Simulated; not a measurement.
Family: H-ended zinc-blende III-V and SiC nanodots of 44 atoms. All species are isolated molecules in the gas phase. Each species was relaxed from one start; no search for lower structures was made at this level. In the def2 sets, heavy atoms carry core potentials.

Method: PBE-D3(BJ)/def2-SVP. All candidates: neutral, multiplicity 1.

* **HOMO–LUMO gap**: 4.37 eV
* **HOMO**: -5.87 eV
* **LUMO**: -1.50 eV

**Question.** Identify which member has these values.
A. Al22N22H42 nanodot
B. In22Sb22H42 nanodot
C. Al22P22H42 nanodot
D. C22Si22H42 nanodot

**Answer.** D, C22Si22H42 nanodot. The others give Al22P22H42 nanodot: 2.74 eV, -5.63 eV, -2.89 eV; In22Sb22H42 nanodot: 1.96 eV, -5.33 eV, -3.37 eV; Al22N22H42 nanodot: 3.41 eV, -5.41 eV, -2.00 eV
